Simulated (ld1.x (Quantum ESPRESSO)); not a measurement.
Ti: excitation energies, all-electron against ultrasoft

```
Element                 : Ti
Generator               : ld1.x (Quantum ESPRESSO) 7.5
Type                    : ultrasoft
Functional              : PBEsol
Relativity              : scalar-relativistic
Frozen core             : [Ne]
Valence charge          : 12
Reference configuration : 3s2 3p6 3d2 4s2 4p0
Partial waves           : 3s (bound): rcut 1.55, rcutus 1.75 bohr; 4s (bound): rcut 1.55, rcutus 1.75 bohr; 3p (bound): rcut 1.50, rcutus 1.80 bohr; 4p (bound, empty): rcut 1.50, rcutus 1.80 bohr; 3d (bound): rcut 1.70, rcutus 2.30 bohr; 3d channel at 3.85 Ry: rcut 1.70, rcutus 2.30 bohr
Local potential         : all-electron potential smoothed inside 1.50 bohr (lloc = -1)
Core correction         : a·sin(br)/r model core inside 0.95 bohr
Augmentation charge     : PSQ, inside the norm-conserving radii
```

Energies are relative to the spin-unpolarised reference configuration 3s2 3p6 3d2 4s2 4p0; without spin polarisation the order of configurations can differ from experiment.

Its overlap operator is not positive definite in a basis up to 400 Ry (lowest eigenvalue p -1.46), so the file is unfit for use: the generalised eigenproblem breaks down once the basis is large enough, and its test numbers describe a broken file.

| valence configuration | charge | ΔE all-electron (eV) | error AE − PS (meV) |
| --- | --- | --- | --- |
| 3s2 3p6 3d2 4s1 4p0 | +1 | 7.359 | -1.0 |
| 3s2 3p6 3d2 4s0 4p0 | +2 | 20.830 | -12 |
| 3s2 3p6 3d1 4s0 4p0 | +3 | 47.726 | -24 |
| 3s2 3p6 3d3 4s1 4p0 | 0 | 1.102 | +20 |
| 3s1 3p6 3d2 4s2 4p0 | +1 | 69.473 | +68 |
| 3s2 3p6 3d2 4s0 4p1 | +1 | 11.138 | -26 |
| 3s2 3p6 3d2.5 4s1.5 4p0 | 0 | 0.350 | +6.8 |

The ghost test of this file was not conclusive.

Timing: the calculation behind this took 1.9 s of wall time on one thread (processor not recorded).
